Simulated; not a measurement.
Results of a calculation; reference values are marked as such.
Hf, configuration [Xe] 4f14 5d2 6s2. Code: a radial shooting solver on a logarithmic mesh with Libxc functionals. Model: scalar-relativistic Kohn-Sham, LDA (Slater exchange, VWN5 correlation), spin-polarised, spherical densities, point nucleus; open shells are filled with parallel spins first (spin-orbit coupling, left out, can overturn this in heavy ions).

Unscreened Slater integrals over Kohn-Sham orbitals (cm^-1). They are taken over the spin-up orbitals.

F0(5d,5d): 82285
F2(5d,5d): 40075
F4(5d,5d): 25595
F0(5d,6s): 66071
G2(5d,6s): 22678
F0(5d,4f): 111130
F2(5d,4f): 22403
F4(5d,4f): 10235
G1(5d,4f): 9721.5
G3(5d,4f): 7741.7
G5(5d,4f): 5855.6
F0(5d,5p): 102290
F2(5d,5p): 44279
G1(5d,5p): 49570
G3(5d,5p): 30070
F0(6s,6s): 58667
F0(6s,4f): 77272
G3(6s,4f): 2263.4
F0(6s,5p): 73700
G1(6s,5p): 5462.1
F0(4f,4f): 301580
F2(4f,4f): 142590
F4(4f,4f): 89328
F6(4f,4f): 64228
F0(4f,5p): 179000
F2(4f,5p): 58131
G2(4f,5p): 28379
G4(4f,5p): 22132
F0(5p,5p): 146970
F2(5p,5p): 78748

Derived for the open shells (J is the average intra-shell exchange parameter used in DFT+U). 5d: Racah B = F2/49 - 5 F4/441 = 527.7 cm^-1, C = 35 F4/441 = 2031 cm^-1, C/B = 3.85, F4/F2 = 0.639, J = (F2 + F4)/14 = 4691 cm^-1.

Time and hardware: the run behind this took 0.36 s of wall time on one thread (processor not recorded).
